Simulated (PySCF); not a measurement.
C2H5FGaN, neutral, multiplicity 1. Atoms are numbered in the order given.

```xyz
10

Ga    -0.8824     0.0317    -0.8742
H     -0.8540    -1.3910    -1.5329
H     -2.1118     0.7282    -0.1944
F      0.2812     1.1749    -1.5907
C      2.0206    -0.6172     2.8557
C      1.0805    -0.4677     1.7489
N      0.3443    -0.3460     0.8738
H      2.0021     0.2892     3.4773
H      3.0338    -0.7653     2.4558
H      1.7370    -1.4863     3.4661
```

The structure is a stationary point at ωB97X-D3(BJ)/def2-SVP. The structure was generated by enumeration; whether it is a known compound was not checked.

These are r2SCAN/def2-TZVP (PySCF) values and carry that method's errors.

The molecule is in vacuum.

The total energy is -2158.66595 hartree. The highest occupied level is -6.52 eV and the lowest empty level comes out as -1.53 eV. The orbital gap is 4.99 eV and the dipole moment comes out as 8.13 D. The quadrupole, principal values (traceless, Buckingham form, about the centre of nuclear charge) is -14.17, -9.55, 23.72 D·Å, the mean static polarisability comes out as 59.0 bohr³ (8.75 Å³) and the polarisability, principal values is 47.3, 51.3, 78.5 bohr³.
